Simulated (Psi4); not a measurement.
CH6BFO, singlet, at a GFN2-xTB geometry; MP3/cc-pVDZ run with Psi4.

Psi4 was given this input:
```
memory 2 GB

molecule mol {
0 1
  B    -1.143949   -0.031205   -0.143998
  H    -1.484444   -0.528966    0.884459
  H    -1.740837   -0.301008   -1.131104
  F    -0.844442    1.290895   -0.019642
  C     1.377137   -0.389116    0.512450
  O     0.398514   -0.721069   -0.465730
  H     1.086033   -0.736422    1.505858
  H     1.443878    0.696786    0.523096
  H     2.338432   -0.819024    0.226605
  H     0.225732   -1.670150   -0.461003
}

set basis cc-pvdz
set reference rhf
set freeze_core true

energy('mp3')
print_variables()
```

The log (banner, timings and long lists left out):

```
    Information: MP3 default algorithm changed to DF in August 2020. Use `set mp_type conv` for previous behavior.
    For method 'MP3', SCF Algorithm Type (re)set to DISK_DF.

   => Loading Basis Set <=

    Name: CC-PVDZ
    Role: ORBITAL
    Keyword: BASIS

         ---------------------------------------------------------
                                   SCF
               by Justin Turney, Rob Parrish, Andy Simmonett
                          and Daniel G. A. Smith
                              RHF Reference
         ---------------------------------------------------------

  ==> Geometry <==

    Molecular point group: c1
    Full point group: C1

    Geometry (in Angstrom), charge = 0, multiplicity = 1:

       Center              X                  Y                   Z               Mass
    ------------   -----------------  -----------------  -----------------  -----------------
         B           -1.083778815530    -0.102922926520    -0.117481465509    11.009305360000
         H           -1.424273815530    -0.600683926520     0.910975534491     1.007825032230
         H           -1.680666815530    -0.372725926520    -1.104587465509     1.007825032230
         F           -0.784271815530     1.219177073480     0.006874534491    18.998403162730
         C            1.437307184470    -0.460833926520     0.538966534491    12.000000000000
         O            0.458684184470    -0.792786926520    -0.439213465509    15.994914619570
         H            1.146203184470    -0.808139926520     1.532374534491     1.007825032230
         H            1.504048184470     0.625068073480     0.549612534491     1.007825032230
         H            2.398602184470    -0.890741926520     0.253121534491     1.007825032230
         H            0.285902184470    -1.741867926520    -0.434486465509     1.007825032230

  Running in c1 symmetry.

  Rotational constants: A =      0.49220  B =      0.17247  C =      0.14229 [cm^-1]
  Rotational constants: A =  14755.82552  B =   5170.40624  C =   4265.71433 [MHz]
  Nuclear repulsion =  128.248794410411534

  Charge       = 0
  Multiplicity = 1
  Electrons    = 34
  Nalpha       = 17
  Nbeta        = 17

  ==> Algorithm <==

  SCF Algorithm Type is DISK_DF.
  DIIS enabled.
  MOM disabled.
  Fractional occupation disabled.
  Guess Type is SAD.
  Energy threshold   = 1.00e-08
  Density threshold  = 1.00e-08
  Integral threshold = 1.00e-12

  ==> Primary Basis <==

  Basis Set: CC-PVDZ
    Blend: CC-PVDZ
    Number of shells: 42
    Number of basis functions: 86
    Number of Cartesian functions: 90
    Spherical Harmonics?: true
    Max angular momentum: 2

   => Loading Basis Set <=

    Name: (CC-PVDZ AUX)
    Role: JKFIT
    Keyword: DF_BASIS_SCF

  ==> Integral Setup <==

  ==> DiskDFJK: Density-Fitted J/K Matrices <==

    J tasked:                  Yes
    K tasked:                  Yes
    wK tasked:                  No
    Integrals threads:           1
    Algorithm:                Core
    Integral Cache:           SAVE
    Schwarz Cutoff:          1E-12
    Fitting Condition:       1E-10

   => Auxiliary Basis Set <=

  Basis Set: (CC-PVDZ AUX)
    Blend: CC-PVDZ-JKFIT
    Number of shells: 150
    Number of basis functions: 418
    Number of Cartesian functions: 474
    Spherical Harmonics?: true
    Max angular momentum: 3

  Minimum eigenvalue in the overlap matrix is 1.1049108149E-02.
  Reciprocal condition number of the overlap matrix is 2.0575432895E-03.
    Using symmetric orthogonalization.

  ==> Pre-Iterations <==

  SCF Guess: Superposition of Atomic Densities via on-the-fly atomic UHF (no occupation information).

   -------------------------
    Irrep   Nso     Nmo
   -------------------------
     A         86      86
   -------------------------
    Total      86      86
   -------------------------

  ==> Iterations <==

                           Total Energy        Delta E     RMS |[F,P]|

   @DF-RHF iter SAD:  -239.41219037779402   -2.39412e+02   0.00000e+00
   @DF-RHF iter   1:  -240.30900477982118   -8.96814e-01   4.37950e-03 DIIS/ADIIS
   @DF-RHF iter   2:  -240.37262935692877   -6.36246e-02   2.07527e-03 DIIS/ADIIS
   @DF-RHF iter   3:  -240.38336673587193   -1.07374e-02   4.83044e-04 DIIS/ADIIS
   @DF-RHF iter   4:  -240.38443328397545   -1.06655e-03   8.58383e-05 DIIS
   @DF-RHF iter   5:  -240.38448166967015   -4.83857e-05   2.37116e-05 DIIS
   @DF-RHF iter   6:  -240.38448595841027   -4.28874e-06   6.29325e-06 DIIS
   @DF-RHF iter   7:  -240.38448627013153   -3.11721e-07   1.77022e-06 DIIS
   @DF-RHF iter   8:  -240.38448629593455   -2.58030e-08   5.31408e-07 DIIS
   @DF-RHF iter   9:  -240.38448629742228   -1.48773e-09   1.68282e-07 DIIS
   @DF-RHF iter  10:  -240.38448629755388   -1.31593e-10   3.96739e-08 DIIS
   @DF-RHF iter  11:  -240.38448629756596   -1.20792e-11   9.86962e-09 DIIS
  Energy and wave function converged.

  ==> Post-Iterations <==

    Orbital Energies [Eh]
    ---------------------

    Doubly Occupied:

[...]
    Virtual:

[...]
    Final Occupation by Irrep:
              A
    DOCC [    17 ]
    NA   [    17 ]
    NB   [    17 ]

  @DF-RHF Final Energy:  -240.38448629756596

   => Energetics <=

    Nuclear Repulsion Energy =            128.2487944104115343
    One-Electron Energy =                -585.3082295593355866
    Two-Electron Energy =                 216.6749488513581241
    Total Energy =                       -240.3844862975659566

Computation Completed

Properties will be evaluated at   0.000000,   0.000000,   0.000000 [a0]

Properties computed using the SCF density matrix

 Multipole Moments:

 ------------------------------------------------------------------------------------
     Multipole            Electronic (a.u.)      Nuclear  (a.u.)        Total (a.u.)
 ------------------------------------------------------------------------------------

 L = 1.  Multiply by 2.5417464519 to convert [e a0] to [Debye]
[...]
  DIE_IF_NOT_CONVERGED          => (empty)
[...]
  LINEQ_SOLVER                  => (empty)
  LITERAL_CFOUR                 => (empty)
  LS_THC_BASIS_TOLERANCE        => (empty)
  LS_THC_DF                     => (empty)
  LS_THC_PRUNING_SCHEME         => (empty)
  LS_THC_RADIAL_POINTS          => (empty)
  LS_THC_SPHERICAL_POINTS       => (empty)
  LS_THC_S_EPSILON              => (empty)
  LS_THC_WEIGHTS_TOLERANCE      => (empty)
  MAT_NUM_COLUMN_PRINT          => (empty)
  MAX_MOGRAD_CONVERGENCE        => (empty)
  MAX_RADIAL_MOMENT             => (empty)
  MBIS_D_CONVERGENCE            => (empty)
  MBIS_MAXITER                  => (empty)
  MBIS_PRUNING_SCHEME           => (empty)
  MBIS_RADIAL_POINTS            => (empty)
  MBIS_SPHERICAL_POINTS         => (empty)
  MOLDEN_WITH_VIRTUAL           => (empty)
  MOLDEN_WRITE                  => (empty)
  MO_DIIS_NUM_VECS              => (empty)
  MO_MAXITER                    => (empty)
  MO_STEP_MAX                   => (empty)
  MP2_AMP_TYPE                  => (empty)
  MP2_OS_SCALE                  => (empty)
  MP2_SOS_SCALE                 => (empty)
  MP2_SOS_SCALE2                => (empty)
  MP2_SS_SCALE                  => (empty)
  MP2_TYPE                      => (empty)
  MP_TYPE                       => (empty)
  NAT_ORBS                      => FALSE           !
  NUM_FROZEN_DOCC               => (empty)
  NUM_FROZEN_UOCC               => (empty)
  NUM_GPUS                      => (empty)
  OCC_ORBS_PRINT                => (empty)
  OEPROP                        => (empty)
  OO_SCALE                      => (empty)
  OPT_METHOD                    => (empty)
  ORBITAL_OPTIMIZER_PACKAGE     => (empty)
  ORB_OPT                       => FALSE           !
  ORB_RESP_SOLVER               => (empty)
  ORTH_TYPE                     => (empty)
  PARENT_SYMMETRY               => (empty)
  PCG_BETA_TYPE                 => (empty)
  PCG_CONVERGENCE               => (empty)
  PCG_MAXITER                   => (empty)
  PCM                           => (empty)
  PE                            => (empty)
  PPL_TYPE                      => (empty)
  PRINT                         => (empty)
  PRINT_NOONS                   => (empty)
  PROPERTIES                    => (empty)
  PROPERTIES_ORIGIN             => (empty)
  PUREAM                        => (empty)
  QCHF                          => (empty)
  QC_MODULE                     => (empty)
  RAS1                          => (empty)
  RAS2                          => (empty)
  RAS3                          => (empty)
  RAS4                          => (empty)
  READ_SCF_3INDEX               => (empty)
  REGULARIZATION                => (empty)
  REG_PARAM                     => (empty)
  RELATIVISTIC                  => (empty)
  REMP_A                        => (empty)
  RESTRICTED_DOCC               => (empty)
  RESTRICTED_UOCC               => (empty)
  RMS_MOGRAD_CONVERGENCE        => (empty)
  R_CONVERGENCE                 => (empty)
  SCF_TYPE                      => DISK_DF         !
  SCREENING                     => (empty)
  SCS_TYPE                      => (empty)
  SOCC                          => (empty)
  SOS_TYPE                      => (empty)
  TRIPLES_IABC_TYPE             => (empty)
  WFN                           => (empty)
  WFN_TYPE                      => DF-OMP3         !
  WRITER_FILE_LABEL             => (empty)
  ZORA_BASIS_TOLERANCE          => (empty)
  ZORA_NR_DEBUG                 => (empty)
  ZORA_PRUNING_SCHEME           => (empty)
  ZORA_RADIAL_POINTS            => (empty)
  ZORA_SPHERICAL_POINTS         => (empty)

	For this residual convergence, default PCG convergence is:     1.00e-07
	For this energy convergence, default residual convergence is:     3.16e-07

 ==============================================================================
 ==============================================================================
 ==============================================================================

                     DF-MP3
              Program Written by Ugur Bozkaya
              Latest Revision September 9, 2017

 ==============================================================================
 ==============================================================================
 ==============================================================================

	MO spaces...

	 FC   OCC   VIR   FV
	----------------------
	  4   13    69    0

	Number of basis functions in the DF-CC basis: 308

	Total memory requirement for DF+CC int:     38.25 MB

	Computing DF-MP2 energy ...
	=======================================================================
	Nuclear Repulsion Energy (a.u.)    :   128.24879441041153
	DF-HF Energy (a.u.)                :  -240.38448629756596
	REF Energy (a.u.)                  :  -240.38448629756596
	DF-MP2 Correlation Energy (a.u.)   :    -0.62581491692258
	DF-MP2 Total Energy (a.u.)         :  -241.01030121448855
	=======================================================================

	=======================================================================
	================ MP3 FINAL RESULTS ====================================
	=======================================================================
	Nuclear Repulsion Energy (a.u.)    :   128.24879441041153
	SCF Energy (a.u.)                  :  -240.38448629756596
	REF Energy (a.u.)                  :  -240.38448629756596
	3rd Order Energy (a.u.)            :    -0.02922098486221
	DF-MP2.5 Correlation Energy (a.u.) :    -0.64042540935370
	DF-MP2.5 Total Energy (a.u.)       :  -241.02491170691965
	DF-MP3 Correlation Energy (a.u.)   :    -0.65503590178480
	DF-MP3 Total Energy (a.u.)         :  -241.03952219935076
	=======================================================================

  Variable Map:
  ----------------------------------------------------------------------------
[...]
  Array Variable Map:
  ----------------------------------------------------------------------------
[...]
[...]
```
